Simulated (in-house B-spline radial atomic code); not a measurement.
Ionisation energies with and without relativity, with size and susceptibility from the Dirac run. Dirac energy differences include first-order Breit, QED and recoil terms. NIST's values go from ground level to ground level; the uncertainty of those that are theory runs from under 0.1 % in few-electron ions to several per cent in heavy many-electron ones. Computed with a B-spline radial code for spherical atoms: non-relativistic Hartree-Fock and Dirac-Hartree-Fock, averages of the configuration (point nuclei without relativity, finite nuclei with it).

For ions that NIST doesn't list, the configuration is carried over from the isoelectronic series.

| ion | configuration | configuration after | ionisation non-relativistic (eV) | ionisation Dirac Breit and QED (eV) | tabulated value (eV) | tabulated kind | radius at density 0.001 (bohr) | diamagnetic susceptibility (10⁻⁶ cm³/mol) |
| --- | --- | --- | --- | --- | --- | --- | --- | --- |
| Si2+ | [Ne] 3s2 | [Ne] 3s1 | 31.96 | 32.02 | 33.493 | measured | 3.462 | -9.4294 |
| Ni2+ | [Ar] 3d8 | [Ar] 3d7 | 34.78 | 34.50 | 35.187 | measured | 2.875 | -12.151 |
| As2+ | [Ar] 3d10 4s2 4p1 | [Ar] 3d10 4s2 | 27.33 | 27.36 | 28.349 | measured | 3.601 | -17.819 |
| Rb2+ | [Ar] 3d10 4s2 4p5 | [Ar] 3d10 4s2 4p4 | 39.04 | 39.10 | 39.247 | semi-empirical | 3.411 | -20.752 |
| Zr2+ | [Kr] 4d2 | [Kr] 4d1 | 21.86 | 21.53 | 23.17 | semi-empirical | 3.635 | -24.048 |
| In2+ | [Kr] 4d10 5s1 | [Kr] 4d10 | 25.55 | 26.59 | 28.04415 | measured | 3.601 | -25.648 |
| Pr2+ | [Xe] 4f3 | [Xe] 4f2 | 21.26 | 18.02 | 21.6237 | measured | 3.621 | -33.67 |
| Bi2+ | [Xe] 4f14 5d10 6s2 6p1 | [Xe] 4f14 5d10 6s2 | 22.59 | 23.09 | 25.57075 | measured | 3.966 | -39.587 |
| Po2+ | [Xe] 4f14 5d10 6s2 6p2 | [Xe] 4f14 5d10 6s2 6p1 | 24.52 | 25.07 | 27.3 | semi-empirical | 4.05 | -41.819 |
| Am2+ | [Rn] 5f7 | [Rn] 5f6 | 26.01 | 19.20 | 21.7 | semi-empirical | 3.683 | -44.258 |
| Bh2+ | [Rn] 5f14 6d4 7s1 | [Rn] 5f14 6d4 | 19.69 | 25.18 | 26.7 | semi-empirical | 4.065 | -48.804 |
| Ts2+ | [Rn] 5f14 6d10 7s2 7p3 | [Rn] 5f14 6d10 7s2 7p2 | 24.19 | 26.16 | - | - | 4.23 | -57.264 |

Timing: 48 timed runs behind this needed 0.04 to 2.5 s of wall time each (median 0.51 s), on one thread (processor not recorded).
